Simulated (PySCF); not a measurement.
Cost against size for one kind of job: GIAO PBE0/pcSseg-1 NMR shielding, non-relativistic, gas phase (PySCF 2.14.0, density-fitted response routines); work: shieldings, ring-centre shieldings, charges and field gradients. Hardware: one thread of an Arm Neoverse V2, shared host. Other jobs ran on the host; a repeat could differ by tens of per cent or more.

| species (SMILES) | atoms | electrons | basis functions | SCF cycles | wall time |
| --- | --- | --- | --- | --- | --- |
| N#C[C@H]1CNB(N)C1 | 16 | 58 | 176 | 14 | 22 s |
| C=N[C@@H]1C=CC(C#N)=C1 | 15 | 62 | 183 | 14 | ? |
| c1ccc2[nH]ncc2c1 | 15 | 62 | 183 | 14 | ? |
| Cc1ncc([SiH3])cp1 | 16 | 74 | 190 | 14 | 26 s |
| C=Cc1c(C)cccc1C(=O)F | 21 | 86 | 249 | 15 | ? |

Task: Estimate the withheld figures.

Result: `C=N[C@@H]1C=CC(C#N)=C1`: 22 s; `c1ccc2[nH]ncc2c1`: 26 s; `C=Cc1c(C)cccc1C(=O)F`: 55 s.

Task: Which species took longest, and how many times the shortest run?

Result: `C=Cc1c(C)cccc1C(=O)F`, at 55 s: about 2.5 times the shortest (22 s).
